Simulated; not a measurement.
`C[SiH]([SiH3])[SbH2]` + HCl → `C[SiH](Cl)[SbH2]` + SiH₄ at 400 K and 1 bar (cleavage of the Si–Si bond).

Calculated with an electronic-structure code (gas phase, PBE0-D4/def2-TZVP geometries, no zero-point term in ΔE). CCSD(T)/CBS adds triple-zeta CCSD(T) − MP2 to the extrapolated MP2 energy (def2 sets, frozen cores). This one scheme is used for every species. def2 core potentials past Kr. For Sb outer-core shells are correlated without core-valence functions, which leaves a few kJ/mol of doubt a bond.

```tsv
species	CCSD(T)/CBS energy (Eh)	H − E (kJ/mol)	S (J/(mol·K))
`C[SiH]([SiH3])[SbH2]`	-861.64112	264.3	453.0
HCl	-460.38127	29.6	195.4
`C[SiH](Cl)[SbH2]`	-1030.59494	196.0	413.7
SiH₄	-291.46306	96.9	218.6
```

H − E and S are ideal-gas, rigid-rotor, harmonic terms from PBE0-D4/def2-TZVP, for one conformer and one mirror image of each species. 1 Eh = 2625.50 kJ/mol, R = 8.31446 J/(mol·K).

By hand: ΔE, ΔH, ΔS and ΔG.

ΔE = (-1030.59494) + (-291.46306) − (-861.64112) − (-460.38127) = -0.03561 Eh = -93.5 kJ/mol. Δ(H − E) = 196.0 + 96.9 − 264.3 − 29.6 = -1.0, so ΔH = -94.5 kJ/mol. ΔS = 413.7 + 218.6 − 453.0 − 195.4 = -16.1 J/(mol·K). ΔG = -94.5 − 400 × (-16.1)/1000 = -88.1 kJ/mol.

By hand: the equilibrium constant, and the temperature at which ΔG would vanish if ΔH and ΔS stayed fixed.

log₁₀ K = −ΔG/(RT ln 10) = 11.5. ΔG = 0 at ΔH/ΔS = 5870 K, far beyond where these terms or the molecules hold.

ΔH outweighs TΔS. A doubt of 5 kJ/mol in ΔE shifts log₁₀ K by 0.7 here. Other conformers and mirror images would add mixing entropy, several J/(mol·K) or more a flexible species. These are equilibria of isolated gas molecules and say nothing of rates. Largest T1 diagnostic: 0.013 (customary marks: 0.02 for closed shells, 0.045 for open ones).

Wall-clock times of runs on species here (2 to 13 atoms): PBE0-D4/def2-TZVP relaxation (4 runs), 0.65 to 65 s each; PBE0-D4/def2-TZVP vibrational analysis (4 runs), 1.5 s to 5.2 min each. They ran on 2 to 4 threads of Arm Neoverse N1 or Arm Neoverse V1 (where recorded). Some hosts were shared, so the times are rough. The program was a development build.
